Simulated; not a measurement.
Reactions of AlClH3NS, SMILES `[NH2][Al]([SH])[Cl]`.

Computed with an electronic-structure code on PBE0-D4/def2-TZVP structures; ΔE is electronic, products minus reactants. CBS: MP2 limit from def2 TZ/QZ plus the TZ coupled-cluster correction, frozen cores. This one scheme is used for every species, atoms too. Functionals use def2-TZVPP. No spin–orbit coupling; open shells (•) take unrestricted orbitals. Spin–orbit coupling would lower the free atoms: a little for Cl. Bonds to Br are less sure, by a few kJ/mol each and by 10 to 20 or more in all where they break to atoms, as the def2 sets lack core-valence functions. Scalar relativity is left out up to krypton. One conformer a species, not always the lowest.

```tsv
reaction	CCSD/CBS(def2) (eV)	LDA (SPW92) (eV)	r2SCAN-D4 (eV)	CCSD(T)/CBS(def2) (eV)
`[NH2][Al]([SH])[Cl]` + H₂S → `[SH][Al]([SH])[Cl]` + NH₃	-0.21	-0.24	-0.25	-0.23
`[NH2][Al]([SH])[Cl]` + H₂O → `[OH][Al]([SH])[Cl]` + NH₃	-0.45	-0.45	-0.49	-0.45
`[NH2][Al]([SH])[Cl]` + H–F → `[F][Al]([SH])[Cl]` + NH₃	-0.92	-0.85	-0.95	-0.90
`[NH2][Al]([SH])[Cl]` + HCl → `[NH2][Al]([Cl])[Cl]` + H₂S	-0.55	-0.47	-0.53	-0.53
`[NH2][Al]([SH])[Cl]` + HBr → `[SH][Al]([Cl])[Br]` + NH₃	-0.72	-0.64	-0.72	-0.73
`[NH2][Al]([SH])[Cl]` + HCl → `[SH][Al]([Cl])[Cl]` + NH₃	-0.71	-0.65	-0.73	-0.71
`[NH2][Al]([SH])[Cl]` → `[NH2][Al][SH]`• + Cl•	5.19	5.63	5.14	5.27
`[NH2][Al]([SH])[Cl]` + CH₄ → `[CH3][Al]([NH2])[SH]` + HCl	1.74	1.60	1.76	1.73
`[NH2][Al]([SH])[Cl]` + NH₃ → `[NH2][Al]([NH2])[Cl]` + H₂S	0.23	0.24	0.27	0.25
`[NH2][Al]([SH])[Cl]` + H₂S → `[NH2][Al]([SH])[SH]` + HCl	0.57	0.49	0.55	0.55
```

Largest T1 diagnostic: 0.014, for `[NH2][Al][SH]`•.

Wall times of runs on species here (2 to 10 atoms): PBE0-D4/def2-TZVPP single point (18 runs), 0.15 to 8.6 s each; r2SCAN-D4/def2-TZVPP single point (18 runs), 0.45 to 10 s each; PBE0-D4/def2-TZVP relaxation (18 runs), 0.6 s to 3.3 min each; PBE0-D4/def2-TZVP vibrational analysis (18 runs), 0.8 s to 3.5 min each. They ran on 2 to 4 threads of various AMD EPYC and Arm Neoverse processors (where recorded). Some hosts were shared, so the times are rough. The program was a development build.
